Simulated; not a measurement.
`C[SiH](S)[AlH][OH]` + `[AlH2][SiH3]` → `C[SiH](S)[SiH2][AlH2]` + `[OH][AlH2]`  (formal exchange of groups at the Si–Al bond)

Gas-phase electronic energies from the program, PBE0-D4/def2-TZVP geometries. CCSD(T)/CBS adds triple-zeta CCSD(T) − MP2 to the extrapolated MP2 energy (def2 sets, frozen cores). This one scheme is used for every species. DFT in def2-TZVPP. B3LYP here is the variant with VWN-RPA as its local correlation; programs differ in this. One conformer a species, not always the lowest. Close contacts that the SMILES don't draw, and that count in the energies: Al···S 2.63 Å in `C[SiH](S)[AlH][OH]`; Al···S 2.52 Å in `C[SiH](S)[SiH2][AlH2]`.

| level | ΔE (kcal/mol) | difference from CCSD(T)/CBS |
| --- | --- | --- |
| PBE-D4 | -14.6 | -0.2 |
| PBE0-D4 | -14.9 | -0.5 |
| ωB97X-V | -14.3 | 0.1 |
| ωB97M-V | -15.0 | -0.6 |
| PBE | -13.0 | 1.4 |
| r2SCAN | -14.1 | 0.3 |
| PBE0 | -13.5 | 0.9 |
| B3LYP | -11.2 | 3.2 |
| HF/def2-TZVPP | -10.4 | 4.0 |
| MP2/def2-TZVPP | -15.4 | -1.0 |
| SCS-MP2/def2-TZVPP | -14.0 | 0.4 |
| CCSD/def2-TZVPP | -13.2 | 1.2 |
| CCSD(T)/def2-TZVPP | -14.0 | 0.4 |
| HF/def2-QZVPP | -10.4 | 4.0 |
| SCS-MP2/def2-QZVPP | -14.2 | 0.2 |
| HF/CBS(def2) | -10.4 | 4.0 |
| CCSD(T)/CBS | -14.4 | 0 |

Largest T1 diagnostic among the species: 0.013.

The D4 term adds −2.6 kcal/mol with B3LYP and −1.4 kcal/mol with PBE0; it sums over pairs of atoms, weighted by their polarisabilities, and B3LYP, whose exchange is more repulsive, gets the larger term. In def2-TZVPP, CCSD(T) changes the Hartree–Fock value by −3.6 kcal/mol (the triples alone add −0.8 kcal/mol) and MP2 changes it by −5.0 kcal/mol.

CCSD(T)/CBS has its own doubt, a few kJ/mol and more with outer-core shells, so smaller differences from it don't rank the levels.

Wall-clock times of runs on species here (5 to 14 atoms): PBE-D4/def2-TZVPP single point (4 runs), 0.7 to 3.6 s each; wB97X-V/def2-TZVPP single point (4 runs), 2.2 to 15 s each; PBE0-D4/def2-TZVP relaxation (4 runs), 2.9 to 50 s each; CCSD(T)/def2-TZVPP single point (4 runs), 2.9 s to 14 min each. They ran on 2 to 4 threads of Arm Neoverse V2 (where recorded). Some hosts were shared with other jobs. The program was a development build.
